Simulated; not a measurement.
[CoH(CN)5]3- (C5HCoN5³⁻). The state is a triplet with charge -3. Geometry PBE-D4/def2-SVP, loosely relaxed.

Cartesian coordinates in Å:
```
Co -0.4380 -0.6496 -2.1600
H -1.0951 -0.4065 -0.8085
C 1.4646 -0.4023 -2.4890
N 2.6236 -0.2510 -2.6872
C -0.8771 1.1792 -2.3888
N -1.1733 2.3222 -2.5024
C -0.2489 -2.3923 -1.4409
N -0.1537 -3.4743 -0.9641
C -1.4111 -1.2402 -3.7401
N -2.0102 -1.5998 -4.6981
C 1.3124 3.5245 12.4188
N 2.0067 3.3901 11.4603
```

A multiply charged anion in the gas phase is held together partly by the finite basis. At PBE-D4/def2-TZVPD, BLYP-D4/def2-TZVPD, r2SCAN-D4/def2-TZVPD, r2SCANh-D4/def2-TZVPD and others the highest occupied level of the charge -3 triplet lies above zero (up to 2.97 eV). The electron is either unbound and held by the finite basis, or the level is raised by self-interaction error. The geometry of the charge -3 triplet is only loosely relaxed. In the triplet geometry the species has come apart into loosely held pieces.

(1) Estimate the α-spin orbital energies around the gap (eV) with PBE-D4/def2-TZVPD, BLYP-D4/def2-TZVPD, r2SCAN-D4/def2-TZVPD, r2SCANh-D4/def2-TZVPD, PBE0-D4/def2-TZVPD.

Results:

(1) 
| orbital | PBE-D4/def2-TZVPD | BLYP-D4/def2-TZVPD | r2SCAN-D4/def2-TZVPD | r2SCANh-D4/def2-TZVPD | PBE0-D4/def2-TZVPD |
| --- | --- | --- | --- | --- | --- |
| HOMO−5 | 1.19 | 1.31 | 0.88 | 0.34 | -0.27 |
| HOMO−4 | 1.93 | 1.96 | 1.58 | 0.75 | -0.07 |
| HOMO−3 | 2.08 | 2.18 | 1.63 | 1.01 | 0.28 |
| HOMO−2 | 2.27 | 2.36 | 1.77 | 1.08 | 0.48 |
| HOMO−1 | 2.57 | 2.70 | 2.11 | 1.39 | 0.69 |
| HOMO | 2.77 | 2.90 | 2.37 | 1.75 | 1.16 |
| LUMO | 6.35 | 6.44 | 6.23 | 6.52 | 7.08 |
| LUMO+1 | 7.16 | 7.15 | 8.01 | 8.11 | 7.64 |
| LUMO+2 | 7.43 | 7.50 | 8.21 | 8.27 | 7.90 |
| LUMO+3 | 7.89 | 7.97 | 8.22 | 8.43 | 8.35 |
| LUMO+4 | 7.92 | 8.00 | 8.35 | 8.62 | 8.35 |
| LUMO+5 | 8.06 | 8.13 | 8.50 | 8.69 | 8.55 |
| β HOMO | 2.89 | 2.97 | 2.59 | 1.80 | 0.88 |
| β LUMO | 3.92 | 4.00 | 4.07 | 4.61 | 5.33 |

Wall time of the runs with 12 atoms in the input: PBE-D4/def2-TZVPD single point, 10 s; BLYP-D4/def2-TZVPD single point, 11 s; r2SCAN-D4/def2-TZVPD single point, 19 s; r2SCANh-D4/def2-TZVPD single point, 2.1 min; PBE0-D4/def2-TZVPD single point, 2.3 min. They ran on 6 threads of Intel Xeon at 2.7 GHz. Launch command: `dft run in.yaml --threads 6 --pin off --events-out ev --progress --plain --max-ram 7833MiB`. Each time covers all that its run computed. The hosts were shared, and the program was a development build.
